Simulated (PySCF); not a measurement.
PySCF input:

```python
from pyscf import gto, scf, dft

mol = gto.M(
    atom='''
    F    -1.17643994   -0.00568529   -0.08249748
    B     0.14184000    0.35971988    0.20792032
    O     1.23484493   -0.21842897   -0.03714054
    ''',
    basis='def2-tzvpd',
    charge=-1,
    spin=1,
    verbose=4,
)

mf = dft.UKS(mol, xc='pw6b95').density_fit(auxbasis='def2-universal-jkfit')
mf.grids.level = 3
mf.conv_tol = 1e-9
mf.max_cycle = 100
mf.max_memory = 1500
mf.kernel()
if not mf.converged:
    mf = mf.newton()
    mf.kernel(mf.make_rdm1())
for _ in range(2):
    mo, _, stable, _ = mf.stability(return_status=True)
    if stable:
        break
    mf.kernel(mf.make_rdm1(mo, mf.mo_occ))
mf.analyze()
```

Problem. Predict the final energy.

Solution. -200.31160 Eh (PW6B95/def2-TZVPD).
